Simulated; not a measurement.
The nuclear charge of the californium ion Cf+ is varied continuously with 97 electrons held in [Rn] 5f10 7s1. Calculated with a radial shooting solver on a logarithmic mesh with Libxc functionals: scalar-relativistic Kohn-Sham, PBEsol, spin-polarised, spherical densities, finite nucleus; open shells are filled with parallel spins first (spin-orbit coupling, left out, can overturn this in heavy ions); Fermi nuclear charge, rms radius 5.84 fm (estimated from 0.836 A^(1/3) + 0.57 fm). By the Hellmann-Feynman theorem dE/dZ = E(electron-nucleus)/Z, the electronic potential at the nucleus (averaged over a nucleus of fixed radius). The scalar-relativistic energy here is not variational (the density holds large components alone), so the two differ by a part that grows with Z.

Z,E (hartree),E(electron-nucleus)/Z (hartree),HOMO,e(HOMO) (eV),<r> HOMO (bohr)
97.6,-32557.3048,-853.727,5f,-4.525,1.266
97.8,-32730.8869,-856.826,5f,-6.895,1.234
98,-32905.1112,-859.931,5f,-9.411,1.206
98.2,-33079.9793,-863.042,7s,-11.287,3.425
98.4,-33255.4926,-866.160,7s,-12.852,3.336
98.6,-33431.6527,-869.286,7s,-14.472,3.253
98.8,-33608.4614,-872.419,7s,-16.145,3.177
99,-33785.9204,-875.561,7s,-17.869,3.107

The central difference of E at Z = 98 is -872.731 hartree, to compare with the third column; the second derivative is -16.1 hartree.

Run times: 8 timed runs behind this took 0.27 to 0.31 s of wall time each (median 0.28 s), on one thread (processor not recorded).
